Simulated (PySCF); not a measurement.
Ds⁷⁹⁺: fine-structure interval

Ds⁷⁹⁺ [Ar] 3d10 4s2 4p1 [4p1/2^1, M_J = 1/2] → Ds⁷⁹⁺ [Ar] 3d10 4s2 4p1 [4p3/2^1, M_J = 3/2], as a difference of total energies. All numbers are calculated (PySCF 2.14, the two-component X2C-1e Hamiltonian, in an uncontracted even-tempered set (15 s from 18 bohr⁻², ratio 2.8; 14 p from 24 bohr⁻², ratio 2.8; 8 d from 42 bohr⁻², ratio 2.8; 4 f from 93 bohr⁻², ratio 3)). Correlated levels: [Ne] frozen; the 60 highest virtual spinors dropped. "Screened" scales the spin-orbit matrix elements by Boettger's factors to mimic the two-electron term; Breit and QED terms are absent.

```csv
method,fine-structure interval (cm⁻¹)
GHF (screened spin-orbit),6926700
GMP2 (screened spin-orbit),6921200
GHF (bare spin-orbit),7101700
```
